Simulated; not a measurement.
Reaction (formal exchange of groups at a Te–C bond): `C[Te]C=N` + `C=C(O)BF` → `C[Te]BF` + `C=C(O)C=N`

Isolated molecules relaxed with PBE0-D4/def2-TZVP; ΔE leaves out vibrations. CCSD(T)/CBS adds triple-zeta CCSD(T) − MP2 to the extrapolated MP2 energy (def2 sets, frozen cores). Elements past krypton have def2 core potentials. For Te outer-core shells are correlated without core-valence functions, which leaves a few kJ/mol of doubt a bond. One conformer a species, not always the lowest.

```
    species  CCSD(T)/CBS(def2) energy (Eh)
 `C[Te]C=N`                     -401.50846
 `C=C(O)BF`                     -278.30066
  `C[Te]BF`                     -432.83509
`C=C(O)C=N`                     -247.00473
```

Problem. Work out ΔE.

Solution. ΔE = (-432.83509) + (-247.00473) − (-401.50846) − (-278.30066) = -0.03070 Eh = -0.84 eV.

Largest T1 diagnostic among the species: 0.013.

In def2-TZVPP, CCSD(T) changes the Hartree–Fock value by −0.08 eV (the triples alone add −0.02 eV) and MP2 changes it by −0.11 eV.

Wall-clock times of runs on species here (8 to 10 atoms): PBE0-D4/def2-TZVPP single point (4 runs), 1.6 to 3.1 s each on 2 to 4 threads; PBE0-D4/def2-TZVP vibrational analysis (3 runs), 1.9 to 2.8 min each on 2 threads. The processor was Arm Neoverse V2. The hosts were shared, and the program was a development build.
